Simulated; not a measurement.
CH4BFTe, SMILES `C[Te]BF`. The species carries charge 0 and has multiplicity 1. Te takes the def2 core potential.

```xyz
8

C     1.3632    0.3305   -0.1241
Te   -0.0817    0.1802    1.4511
B    -1.6820   -0.4063    0.1682
F    -2.8831   -0.6441    0.6640
H     0.8635    0.0919   -1.0610
H     1.7496    1.3464   -0.1520
H     2.1674   -0.3763    0.0646
H    -1.4969   -0.5223   -1.0108
```

Question: What are the harmonic wavenumbers in cm⁻¹ at PBE0-D4/def2-TZVP (finite differences of forces, unscaled)? (An estimate is asked.)

Answer: The calculation gave: 75, 142, 176, 290, 543, 599, 765, 854, 862, 1073, 1260, 1297, 1453, 1465, 2603, 3084, 3190, 3194.

Question: Is this a minimum?

Answer: Yes, all 18 modes are real.

Question: Give the ideal-gas thermochemistry at 298.15 K and 1 bar (rigid rotor, harmonic oscillator; point group Cs, symmetry number 1).

Answer: Zero-point energy 137.1 kJ/mol; H(298) − E = 155.2 kJ/mol; entropy 336.1 J/(mol·K), of which translation 173.2, rotation 111.1, vibration 51.8; G(298) − E = 55.0 kJ/mol. Modes under 100 cm⁻¹ are hindered rotations or soft bends, so the harmonic entropy is rough.

Question: And at 400, 500, 600, 800 and 1000 K?

Answer: 
```
T (K)  H − E (kJ/mol)  S (J/mol/K)  G − E (kJ/mol)
  400           164.5        362.9            19.4
  500           175.0        386.2           -18.1
  600           186.5        407.1           -57.8
  800           211.8        443.4          -143.0
 1000           239.6        474.4          -234.8
```

Wall-clock times of runs on this molecule (8 atoms): PBE0-D4/def2-TZVP relaxation, 27 s; PBE0-D4/def2-TZVP vibrational analysis, 1.9 min. They ran on 2 threads of Arm Neoverse V2. The hosts were shared, so the times are rough. The program was a development build.
